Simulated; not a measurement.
All-electron atom: the tin ion Sn2+ in [Kr] 4d10 5s2 (the NIST ground configuration). All-electron calculation, scalar-relativistic Kohn-Sham, PW91, spin-polarised, spherical densities, finite nucleus; Fermi nuclear charge, rms radius 4.6519 fm. Program: a radial shooting solver on a logarithmic mesh with Libxc functionals.

Local quantities along the radius. ELF = 1/(1 + alpha^2) is the electron localisation function; alpha = (tau - tau_W)/tau_unif compares the Pauli kinetic energy density with that of the uniform gas (summed over spins). tau is taken from the large components.

r (bohr)	ELF	alpha
0.002347	0.999	0.02480
0.003105	0.999	0.02705
0.004108	0.999	0.03081
0.005436	0.999	0.03703
0.007192	0.998	0.04757
0.009517	0.996	0.06649
0.01269	0.989	0.1048
0.01679	0.967	0.1854
0.02222	0.877	0.3738
0.0294	0.611	0.7984
0.0389	0.343	1.383
0.05147	0.367	1.313
0.06865	0.627	0.7713
0.09083	0.757	0.5668
0.1202	0.613	0.7942
0.159	0.326	1.439
0.2104	0.471	1.059
0.2784	0.746	0.5830
0.3713	0.675	0.6932
0.4913	0.213	1.924
0.65	0.451	1.104
0.8601	0.764	0.5565
1.138	0.646	0.7409
1.518	0.360	1.332
2.008	0.284	1.588
2.657	0.439	1.130
3.516	0.597	0.8215
4.652	0.609	0.8011
6.155	0.309	1.494

On this mesh the ELF has minima near r = 0.045, 0.16, 0.56, 2.0 bohr, which separate the shells, and maxima near 0.091 (0.76), 0.32 (0.76), 0.86 (0.76), 4.1 (0.63).

Self-consistent cycle (total energy in hartree, residual of the potential): 1: -6172.367369, 8e+00; 2: -6176.092612, 4e+00; 3: -6177.150161, 5e-01; 4: -6177.163021, 3e-01; 5: -6177.178612, 1e-02; 6: -6177.178863, 5e-03; 7: -6177.178861, 6e-04; 8: -6177.178855, 1e-04; 9: -6177.178854, 1e-04; 10: -6177.178853, 1e-04; 11: -6177.178853, 8e-06; 12: -6177.178853, 1e-06; 13: -6177.178853, 5e-07; 14: -6177.178853, 3e-08; 15: -6177.178853, 3e-08; 16: -6177.178853, 7e-09.

Time and hardware: the run behind this took 0.21 s on one thread (processor not recorded).
